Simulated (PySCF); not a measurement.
Job file and geometry (Å, from GFN2-xTB) of an NMR shielding run on SMILES C#CC#CC[NH][GaH2], C$_{5}$H$_{6}$GaN, GIAO PBE0/pcSseg-1 NMR shielding, non-relativistic, gas phase in PySCF 2.14.0, density-fitted response routines; density fitting, a coarse starting grid and PySCF grid level 2 are the driver's defaults:

```
$ OMP_NUM_THREADS=1 python probes_run.py task.json out

{"job": {"kind": "nmr", "xc": "PBE0", "basis": "pcSseg-1"}, "charge": 0, "multiplicity": 1}
C      3.467207     1.102260     2.290107
C      2.599292     0.886071     1.483840
C      1.617739     0.633872     0.578161
C      0.760692     0.444908    -0.251398
C     -0.299167     0.113585    -1.183206
N     -1.113066    -1.012008    -0.712971
Ga    -2.829502    -0.872693    -0.136831
H      4.221633     1.294181     2.991875
H     -0.965575     0.983971    -1.291750
H      0.143496    -0.104938    -2.167424
H     -0.545478    -1.847027    -0.604465
H     -3.521258     0.505339    -0.321375
H     -3.540402    -2.127034     0.429118
```

Problem. Write the output of this run.

Solution. 
```
coarse grid: 53272 points
cycle   1  E = -2172.7193948411  dE =  4.020e-01  |g| = 1.023e+00  |ddm| = 3.835e+00
cycle   2  E = -2172.6250099996  dE =  9.438e-02  |g| = 1.260e+00  |ddm| = 1.290e+00
cycle   3  E = -2172.8122527357  dE = -1.872e-01  |g| = 2.193e-01  |ddm| = 8.440e-01
cycle   4  E = -2172.8219711691  dE = -9.718e-03  |g| = 7.491e-02  |ddm| = 2.157e-01
cycle   5  E = -2172.8228352980  dE = -8.641e-04  |g| = 2.415e-02  |ddm| = 6.726e-02
cycle   6  E = -2172.8229577061  dE = -1.224e-04  |g| = 1.191e-02  |ddm| = 2.826e-02
cycle   7  E = -2172.8229944424  dE = -3.674e-05  |g| = 1.611e-03  |ddm| = 1.086e-02
cycle   8  E = -2172.8229950979  dE = -6.554e-07  |g| = 5.402e-04  |ddm| = 1.903e-03
final grid: 112560 points
cycle   9  E = -2172.8229747809  dE =  2.370e-07  |g| = 1.159e-03  |ddm| = 1.966e-03
cycle  10  E = -2172.8229733196  dE =  1.461e-06  |g| = 2.686e-03  |ddm| = 2.691e-03
cycle  11  E = -2172.8229751162  dE = -1.797e-06  |g| = 1.102e-04  |ddm| = 1.873e-03
cycle  12  E = -2172.8229751188  dE = -2.651e-09  |g| = 2.400e-05  |ddm| = 1.154e-04
cycle  13  E = -2172.8229751190  dE = -1.410e-10  |g| = 8.607e-06  |ddm| = 2.468e-05
converged SCF energy = -2172.8229751190

GIAO shielding tensors (ppm)
atom      isotropic    diamagn.    paramagn.     s11        s22        s33       span
  0 C      112.429     263.128    -150.699     36.325     39.296    261.666    225.341
  1 C      113.070     248.357    -135.287     23.547     23.978    291.686    268.139
  2 C      110.074     246.480    -136.406     38.022     45.147    247.051    209.029
  3 C      104.325     264.667    -160.342     -0.699      7.013    306.663    307.363
  4 C      143.791     246.111    -102.320    122.305    138.801    170.268     47.963
  5 N      155.531     324.351    -168.820     59.591    187.021    219.982    160.391
  6 Ga    1300.643    2638.793   -1338.149   1241.354   1314.565   1346.011    104.657
  7 H       30.314      34.233      -3.919     25.073     25.084     40.785     15.713
  8 H       27.435      29.563      -2.128     22.504     28.791     31.011      8.506
  9 H       27.358      27.598      -0.240     21.353     27.255     33.467     12.113
 10 H       28.281      32.707      -4.426     22.124     28.082     34.637     12.512
 11 H       26.242      27.898      -1.656     20.925     21.644     36.157     15.232
 12 H       26.263      27.442      -1.179     20.413     21.022     37.353     16.940
```

Relativistic effects, spin–orbit coupling among them, are left out; they matter for Ga and for the light atoms bonded to it.

Size and cost of the density-fitted run: 173 basis functions, 47 s wall time on 1 thread of an Arm Neoverse N1, shared host; peak memory 0.94 GiB.
